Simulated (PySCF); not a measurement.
Steps of a relaxation of Gd(CH3)3

Gd(CH3)3 (singlet in the valence; each metal's 4f electrons, 7 of them, lie in its core potential, out of spins and levels; a saddle point, relaxed within its symmetry). PySCF 2.14.0, RKS PBE0, Gd lcecp-1-SVP with ECP53, C def2-SVP, H def2-SVP; non-relativistic Hamiltonian with scalar-relativistic core potentials where named; density fitting; no spin-orbit coupling. Origin of the start: template. Columns: position (Å) and force (eV/Å). Energies are counted from the last step; some of the 9 steps are shown. Forces carry noise of the integration grid, about 0.01 to 0.03 eV/Å.

Run from Python with OMP_NUM_THREADS=2. Where DIIS fails, smearing, a level shift and second-order steps follow.
It took 39 s on 2 threads of Intel(R) Xeon(R) 6975P-C (Granite Rapids), with other jobs on the host, from the converged density of the start.

```xyz
13
step 0  E = 0.153 eV
Gd    0.0000    0.0000    0.0000     0.00    0.00    0.00
C     2.4629    0.0000    0.0000    -1.54   -0.11    0.00
H     2.8262    0.5138   -0.8900     0.41    0.26   -0.34
H     2.8262    0.5138    0.8900     0.41    0.26    0.34
H     2.8262   -1.0277    0.0000     0.39   -0.41    0.00
C    -1.2314    2.1329    0.0000     0.86   -1.28    0.00
H    -1.8581    2.1906   -0.8900    -0.42    0.23   -0.34
H    -1.8581    2.1906    0.8900    -0.42    0.23    0.34
H    -0.5231    2.9614    0.0000     0.16    0.54    0.00
C    -1.2314   -2.1329    0.0000     0.68    1.39    0.00
H    -0.9681   -2.7045   -0.8900     0.02   -0.48   -0.34
H    -0.9681   -2.7045    0.8900     0.02   -0.48    0.34
H    -2.3031   -1.9337    0.0000    -0.55   -0.13    0.00
```

```xyz
13
step 3  E = 0.001 eV
Gd    0.0000    0.0000    0.0000     0.00    0.00    0.00
C     2.4117   -0.0064    0.0000     0.02   -0.01    0.00
H     2.8470    0.5138   -0.8789    -0.01   -0.01    0.02
H     2.8470    0.5138    0.8789    -0.01   -0.01   -0.02
H     2.8521   -1.0239    0.0000     0.01    0.02    0.00
C    -1.2003    2.0918    0.0000     0.00    0.02    0.00
H    -1.8685    2.2087   -0.8789     0.01    0.00    0.02
H    -1.8685    2.2087    0.8789     0.01    0.00   -0.02
H    -0.5393    2.9820    0.0000    -0.03    0.00    0.00
C    -1.2114   -2.0854    0.0000    -0.02   -0.01    0.00
H    -0.9785   -2.7225   -0.8789     0.00    0.01    0.02
H    -0.9785   -2.7225    0.8789     0.00    0.01   -0.02
H    -2.3128   -1.9581    0.0000     0.02   -0.02    0.00
```

```xyz
13
step 5  E = 0.000 eV
Gd    0.0000    0.0000    0.0000     0.00    0.00    0.00
C     2.4126   -0.0085    0.0000    -0.01   -0.01    0.00
H     2.8467    0.5126   -0.8777     0.00    0.01   -0.01
H     2.8467    0.5126    0.8777     0.00    0.01    0.01
H     2.8589   -1.0223    0.0000     0.01   -0.01    0.00
C    -1.1990    2.0937    0.0000     0.01    0.00    0.00
H    -1.8673    2.2090   -0.8777    -0.01   -0.01   -0.01
H    -1.8673    2.2090    0.8777    -0.01   -0.01    0.01
H    -0.5441    2.9871    0.0000     0.00    0.01    0.00
C    -1.2137   -2.0852    0.0000    -0.01    0.01    0.00
H    -0.9794   -2.7217   -0.8777     0.01    0.00   -0.01
H    -0.9794   -2.7217    0.8777     0.01    0.00    0.01
H    -2.3148   -1.9647    0.0000    -0.01   -0.01    0.00
```

Where does the relaxation end?

It converges at step 8 in C3h:
```xyz
13
step 8  E = 0
Gd    0.0000    0.0000    0.0000
C     2.4141   -0.0162    0.0000
H     2.8407    0.5123   -0.8779
H     2.8407    0.5123    0.8779
H     2.8757   -1.0233    0.0000
C    -1.1930    2.0988    0.0000
H    -1.8640    2.2039   -0.8779
H    -1.8640    2.2039    0.8779
H    -0.5517    3.0021    0.0000
C    -1.2211   -2.0825    0.0000
H    -0.9767   -2.7162   -0.8779
H    -0.9767   -2.7162    0.8779
H    -2.3240   -1.9788    0.0000
```

How did the contacts change?


| contact | start (Å) | end (Å) |
| --- | --- | --- |
| Gd1–C2 (CH3) | 2.463 | 2.414 |
| Gd1–C6 (CH3) | 2.463 | 2.414 |
| Gd1–C10 (CH3) | 2.463 | 2.414 |


An lcecp potential fixes the number of 4f electrons, so in runs with it no electron can move into or out of that shell.
